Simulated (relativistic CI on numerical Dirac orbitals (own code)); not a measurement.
# Electric-dipole lines of At²⁶⁺

Method of calculation: Dirac-Coulomb-Breit CI, KLI orbitals optimised for each configuration, model QED (radiative potential, 1s self-energy scaled to tabulated hydrogen-like ionisation energies), unscaled Slater integrals (own radial code, finite nucleus).

Configurations in the expansion (outside the closed core [Ar] 3d10): 4s2 4p6 4d10 4f13, 4s2 4p6 4d10 4f12 5s, 4s2 4p6 4d10 4f11 5s2, 4s2 4p6 4d10 4f12 5p, 4s2 4p6 4d9 4f14, 4s2 4p6 4d10 4f11 5s 5p, 4s2 4p6 4d10 4f11 5p2, 4s2 4p6 4d10 4f11 5s 5d, 4s2 4p6 4d10 4f12 5d, 4s2 4p5 4d10 4f14, 4s2 4p6 4d9 4f12 5s2, 4s2 4p6 4d10 4f12 6s, 4s2 4p6 4d9 4f13 5p, 4s2 4p6 4d10 4f12 5g, 4s 4p6 4d10 4f14, 4s2 4p6 4d8 4f14 5s. Levels of other configurations are missing.

```
λ vac (nm)                              Lower                                Upper   A (s⁻¹)  E lower (eV)  E upper (eV)
    12.020  4s2 4p6 4d10 4f12 5s 2I_13/2 [19]  4s2 4p6 4d10 4f12 5p 2I°_13/2 [120]  1.26e+11        99.988       203.136
    12.093   4s2 4p6 4d10 4f12 5s 4H_13/2 [3]   4s2 4p6 4d10 4f12 5p 4H°_13/2 [59]  1.19e+11        85.189       187.718
    12.147    4s2 4p6 4d10 4f12 5s 4F_9/2 [5]   4s2 4p6 4d10 4f12 5p 2H°_11/2 [63]  1.04e+11        86.885       188.953
    12.183    4s2 4p6 4d10 4f12 5s 2D_5/2 [8]    4s2 4p6 4d10 4f12 5p 2F°_7/2 [77]  1.29e+11        91.506       193.273
    12.255   4s2 4p6 4d10 4f12 5s 2H_11/2 [4]   4s2 4p6 4d10 4f12 5p 4H°_13/2 [59]  6.36e+10        86.547       187.718
    12.282    4s2 4p6 4d10 4f12 5s 4F_9/2 [5]    4s2 4p6 4d10 4f12 5p 2G°_9/2 [60]  9.91e+10        86.885       187.829
    12.288    4s2 4p6 4d10 4f12 5s 2G_7/2 [6]    4s2 4p6 4d10 4f12 5p 2F°_5/2 [62]  1.69e+11        87.725       188.623
    12.344    4s2 4p6 4d10 4f12 5s 2G_7/2 [6]    4s2 4p6 4d10 4f12 5p 2F°_7/2 [61]  1.16e+11        87.725       188.165
    12.347   4s2 4p6 4d10 4f12 5s 2G_9/2 [12]   4s2 4p6 4d10 4f12 5p 2I°_11/2 [81]  1.27e+11        93.848       194.267
    12.406   4s2 4p6 4d10 4f12 5s 4H_13/2 [3]   4s2 4p6 4d10 4f12 5p 4I°_15/2 [54]  1.75e+11        85.189       185.129
    12.410   4s2 4p6 4d10 4f12 5s 2H_9/2 [21]  4s2 4p6 4d10 4f12 5p 2I°_11/2 [108]  1.67e+11       100.136       200.038
    12.412   4s2 4p6 4d10 4f12 5s 2H_11/2 [4]    4s2 4p6 4d10 4f12 5p 2G°_9/2 [58]  1.61e+11        86.547       186.437
    12.414   4s2 4p6 4d10 4f12 5s 2H_11/2 [4]   4s2 4p6 4d10 4f12 5p 4G°_11/2 [57]  7.83e+10        86.547       186.420
    12.437  4s2 4p6 4d10 4f12 5s 4H_11/2 [10]   4s2 4p6 4d10 4f12 5p 4I°_13/2 [73]  1.69e+11        92.232       191.925
    12.444    4s2 4p6 4d10 4f12 5s 4H_9/2 [9]    4s2 4p6 4d10 4f12 5p 4G°_7/2 [70]  1.25e+11        92.015       191.647
    12.456    4s2 4p6 4d10 4f12 5s 4F_9/2 [5]   4s2 4p6 4d10 4f12 5p 4G°_11/2 [57]  7.33e+10        86.885       186.420
    12.523  4s2 4p6 4d10 4f12 5s 2I_13/2 [19]  4s2 4p6 4d10 4f12 5p 2K°_15/2 [101]  1.71e+11        99.988       198.996
    12.570  4s2 4p6 4d10 4f12 5s 2I_11/2 [20]    4s2 4p6 4d10 4f12 5p 2H°_9/2 [99]  1.56e+11       100.025       198.658
    22.215   4s2 4p6 4d10 4f12 5s 4H_13/2 [3]   4s2 4p6 4d10 4f12 5p 4G°_11/2 [27]  2.34e+10        85.189       141.000
    22.461   4s2 4p6 4d10 4f12 5s 2H_11/2 [4]   4s2 4p6 4d10 4f12 5p 2I°_13/2 [28]  1.78e+10        86.547       141.745
```

Terms are leading LS components. Brackets give the number of a level in order of energy, since labels repeat. The list gives strong lines, with weight on those to low levels, without lines whose two gauges differ by over a factor of 2.5, among the lowest 200 of 2491 levels, so that lines to higher ones, which can be the strongest, are missing. Levels whose partners in the same complex of configurations lie outside the list can be far off, and so can their lines. Rates are taken at the computed energies, electric ones in the length gauge.

At this charge transitions that keep the count of f electrons are usually good to a few per cent. Terms inside the open d or f shell come out 10 to 20 % too wide with unscaled integrals. Levels that differ in their count of f electrons can be misplaced by several ten thousand cm⁻¹, since the correlation energy of f electrons is missing or only estimated; rates across such gaps can be off by orders of magnitude.

(1) From the table, what is the radiative lifetime of 4s2 4p6 4d10 4f12 5p 4H°_13/2?

Results:

(1) The listed rates from this level add up to about 1.83e+11 s⁻¹, 99 % of its decay; with all channels τ = 5.40e-12 s.

LS names give the leading component of a level, which can be under half, so a name can repeat, a term be missing and a line seem to break the LS rules.

Cost: the run behind this took 2.8 s of wall time on one thread (processor not recorded).
